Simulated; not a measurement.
The numbers below are computed, except where a source is named.
Polarisability of the antimony ion Sb3+, [Kr] 4d10 5s2, at imaginary frequency. Code: a radial shooting solver on a logarithmic mesh with Libxc functionals. Model: scalar-relativistic Kohn-Sham, LDA (Slater exchange, Perdew-Wang correlation), spin-polarised, spherical densities, finite nucleus; Fermi nuclear charge, rms radius 4.6802 fm. Response by self-consistent Sternheimer equations with the Hartree and adiabatic LDA kernel, the relativistic mass of each level held fixed and spin-orbit coupling left out.

w (hartree)  alpha1(iw) (bohr^3)  alpha2(iw) (bohr^5)
0.00266                    10.01                28.14
0.0143                     10.01                28.13
0.0360                     9.963                28.09
0.0697                     9.827                27.96
0.118                      9.499                27.64
0.186                      8.850                26.94
0.280                      7.776                25.56
0.413                      6.333                23.12
0.605                      4.780                19.32
0.892                      3.411                14.38
1.35                       2.331                9.297
2.12                       1.479                5.183
3.59                      0.7892                2.452
6.94                      0.3021               0.8787
17.5                     0.06871               0.1704

Static values: alpha1 = 10.01 bohr^3 (1.484 angstrom^3; uncoupled 18.75), alpha2 = 28.14 bohr^5, alpha3 = 156.8 bohr^7. C6 = 47.80, C8 = 808.2, triple-dipole C9 = 321.3 atomic units. One-pole (London) frequency 4 C6 / (3 alpha1^2) = 0.636 hartree, against 1.448 for minus the highest occupied eigenvalue.

Time and hardware: the calculation behind this took 1.2 s of wall time on one thread (processor not recorded).
